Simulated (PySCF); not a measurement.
Species: CH3F3SSi.
Structure used (PBE0-D3(BJ)/def2-SVP), in Å, numbered top down from 1:
```
atom  x, y, z in Å
F1    -1.3405    0.2304    1.5135
C2    -1.1331    0.0205    0.2103
F3    -2.0409   -0.8769   -0.2026
F4    -1.3946    1.1738   -0.4295
Si5    0.6612   -0.5890   -0.1728
S6     2.0762    0.8765    0.4499
H7     0.9185   -1.8102    0.6327
H8     0.6943   -0.8643   -1.6357
H9     1.6161    1.8241   -0.3977
```

Linear response at CAM-B3LYP/def2-SVPD (PySCF, frozen core in the response, non-relativistic).

Static isotropic polarisability: 62.81 au (9.31 Å³), principal values 56.5, 59.5, 72.4 au.

Question: What is the polarisability at 1064 nm and at the sodium D line?

Answer: 63.34 au at 1064 nm (+0.8 %), 64.60 au at 589.3 nm (+2.8 %). The rise at 589.3 nm is 3.36 times that at 1064 nm; a pure ω² law gives 3.26. The lowest singlet lies at 199 nm, shorter than both wavelengths.

Question: What is the isotropic C6 coefficient between two such molecules, C6 = (3/π)∫α(iω)² dω?

Answer: 1596 au (Eh·bohr⁶) by a ten-point quadrature over imaginary frequencies, which is 954 eV·Å⁶ or 92 J·nm⁶/mol.

Question: Which effective excitation energy ω̄ makes London's formula C6 = (3/4)α²ω̄ exact here?

Answer: ω̄ = 4·C6/(3α²) = 0.539 Eh = 14.7 eV. A one-pole form α(ω) = α/(1 − ω²/ω̄²) fitted to the 1064 nm value gives 12.7 eV. London's choice of the ionisation energy (10.40 eV, ΔSCF at the same level) gives C6 = 1130 au, 29 % too low.

Question: How many electrons N does the Slater–Kirkwood formula C6 = (3/4)·√N·α^(3/2) need to give this C6?

Answer: N = (4·C6/3)²/α³ = 18.3; the species has 66 electrons in all.

Question: What molar refraction at the D line follows from R = (4π/3)·N_A·α′, with α′ the polarisability volume?

Answer: α′ = 9.57 Å³ gives R = 24.15 cm³/mol, for isolated, non-vibrating species.

Question: The lowest 10 singlets have (eV, f): 6.24, 0.005; 6.42, 0.030; 7.30, 0.013; 7.72, 0.009; 7.98, 0.013; 8.26, 0.069; 8.34, 0.033; 8.50, 0.018; 8.67, 0.009; 8.81, 0.098. What share of the static polarisability do they carry in the sum over states α = Σ f/ω²?

Answer: 3.39 au, 5.4 % of α; the largest term, 0.94 au, is that of the state at 8.81 eV. Their oscillator strengths add up to 0.30. Higher states carry the rest.

Question: What three-body coefficient follows from the one-pole estimate C9 = (3/4)·α·C6?

Answer: 75200 au. This is an estimate from the two numbers above, not a computed integral.

Question: What n − 1 at the D line would an ideal gas of it have at 273.15 K and 1 atm (2.6868 × 10¹⁹ cm⁻³), by n − 1 = 2π·N·α′?

Answer: 16.16 × 10⁻⁴, a formal value whether or not that pressure can be reached.

The run took 83 s wall on one thread, Arm Neoverse N1 (aarch64) (shared host), and the process peaked at 0.76 GiB of memory. This is the whole response run at CAM-B3LYP/def2-SVPD, SCF included.

One conformer stands for the species.
